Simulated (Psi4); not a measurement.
Level of theory: SAPT0/jun-cc-pVDZ, frozen core (Psi4 1.11).

Psi4 input:

```
molecule {
0 1
C -0.52725312 -0.28017616 0.03988858
C 0.52730720 0.28005379 -0.04002964
H -1.46387386 -0.77702322 0.11120646
H 1.46381978 0.77714559 -0.11106540
--
0 1
F 0.25163316 0.56843781 -3.22314718
F -0.97969292 -0.08418998 -3.13312474
units angstrom
symmetry c1
no_reorient
no_com
}
set basis jun-cc-pvdz
set scf_type df
set freeze_core true
energy('sapt0')
```

Part of the output:

```
    SAPT Results
  --------------------------------------------------------------------------------------------------------
    Electrostatics                 -1.39230156 [mEh]      -0.87368242 [kcal/mol]      -3.65548724 [kJ/mol]
      Elst10,r                     -1.39230156 [mEh]      -0.87368242 [kcal/mol]      -3.65548724 [kJ/mol]

    Exchange                        3.50699392 [mEh]       2.20067191 [kcal/mol]       9.20761126 [kJ/mol]
      Exch10                        3.50699392 [mEh]       2.20067191 [kcal/mol]       9.20761126 [kJ/mol]
      Exch10(S^2)                   3.49884146 [mEh]       2.19555617 [kcal/mol]       9.18620700 [kJ/mol]

    Induction                      -0.18993009 [mEh]      -0.11918293 [kcal/mol]      -0.49866138 [kJ/mol]
      Ind20,r                      -2.14523795 [mEh]      -1.34615714 [kcal/mol]      -5.63232147 [kJ/mol]
      Exch-Ind20,r                  2.25251974 [mEh]       1.41347748 [kcal/mol]       5.91398977 [kJ/mol]
      delta HF,r (2)               -0.29721188 [mEh]      -0.18650327 [kcal/mol]      -0.78032967 [kJ/mol]

    Dispersion                     -1.13837011 [mEh]      -0.71433803 [kcal/mol]      -2.98879031 [kJ/mol]
      Disp20                       -1.36257257 [mEh]      -0.85502720 [kcal/mol]      -3.57743380 [kJ/mol]
      Exch-Disp20                   0.22420246 [mEh]       0.14068917 [kcal/mol]       0.58864349 [kJ/mol]
      Disp20 (SS)                  -0.68128629 [mEh]      -0.42751360 [kcal/mol]      -1.78871690 [kJ/mol]
      Disp20 (OS)                  -0.68128629 [mEh]      -0.42751360 [kcal/mol]      -1.78871690 [kJ/mol]
      Exch-Disp20 (SS)              0.11426991 [mEh]       0.07170545 [kcal/mol]       0.30001561 [kJ/mol]
      Exch-Disp20 (OS)              0.10993255 [mEh]       0.06898372 [kcal/mol]       0.28862788 [kJ/mol]

  Total HF                          1.92476227 [mEh]       1.20780656 [kcal/mol]       5.05346263 [kJ/mol]
  Total SAPT0                       0.78639216 [mEh]       0.49346853 [kcal/mol]       2.06467232 [kJ/mol]
```
